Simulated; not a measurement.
Two structures of CH9BN2, closed shell, reached by relaxing down either side of one saddle point (PBE0-D4/def2-TZVP). Energies are electronic, without zero-point energy. Basis: def2-TZVPP and def2-QZVPP; cores frozen in the correlated methods. Extrapolation: Hartree–Fock as exp(−7.88 √X), correlation as X^−2.97. First:

B1  (0.058, 0.669, 0.634)
N2  (0.622, -0.639, 0.211)
C3  (-0.238, -1.789, 0.063)
H4  (0.795, 1.321, 1.350)
H5  (-1.101, 0.652, 1.015)
H6  (0.892, 1.665, -1.175)
N7  (-0.033, 1.610, -0.761)
H8  (1.490, -0.885, 0.659)
H9  (-0.641, -2.175, 1.013)
H10  (-1.101, -1.535, -0.560)
H11  (0.281, -2.614, -0.437)
H12  (-0.374, 2.548, -0.573)
H13  (-0.648, 1.170, -1.438)
(Å)

Second:

B1  (0.020, 0.943, 0.598)
N2  (0.745, -0.523, 0.246)
C3  (-0.187, -1.530, -0.272)
H4  (0.941, 1.577, 1.085)
H5  (-0.831, 0.629, 1.414)
H6  (1.457, -0.322, -0.451)
N7  (-0.498, 1.477, -0.697)
H8  (1.219, -0.860, 1.077)
H9  (-0.923, -1.747, 0.500)
H10  (-0.695, -1.092, -1.130)
H11  (0.324, -2.448, -0.568)
H12  (-0.073, 2.329, -1.024)
H13  (-1.498, 1.567, -0.778)
(Å)

Which bonds change from the first to the second?

CH₆BN ([BH2][NH][CH3]) + NH₃ → BNH₄ ([BH2][NH2]) + CH₅N ([CH3][NH2]) (still joined by a long B–N bond); bonds formed: N2–H6; dative contacts that become bonds: B1–N7; bonds broken: H6–N7; bonds weakened to dative contacts: B1–N2.

Give the saddle point's structure and its height above each. (To be estimated.)

By the calculation: 72.1 kJ/mol above the first and 91.3 kJ/mol above the second (CCSD(T) at an estimated basis limit (MP2 extrapolated from triple and quadruple zeta, plus CCSD(T) − MP2 in triple zeta)).
B1  (-0.171, 0.813, 0.675)
N2  (0.592, -0.465, 0.107)
C3  (-0.126, -1.721, -0.026)
H4  (0.465, 1.373, 1.537)
H5  (-1.318, 0.560, 0.960)
H6  (0.512, 0.448, -0.855)
N7  (-0.062, 1.584, -0.728)
H8  (1.505, -0.611, 0.516)
H9  (-0.393, -2.149, 0.945)
H10  (-1.056, -1.546, -0.571)
H11  (0.460, -2.457, -0.582)
H12  (0.514, 2.414, -0.751)
H13  (-0.923, 1.757, -1.227)
(Å)

The T1 diagnostic stays at or below 0.010.

Labels in which every atom is bracketed show which atoms are joined, not bond orders.

For scale, one of the runs: CCSD(T)/def2-TZVPP, 250 basis functions (an equivalent command: `dft run in.yaml --threads 4`). The run took 120 s on 4 CPU threads (shared host), with 5.6 GiB of host memory at its peak.
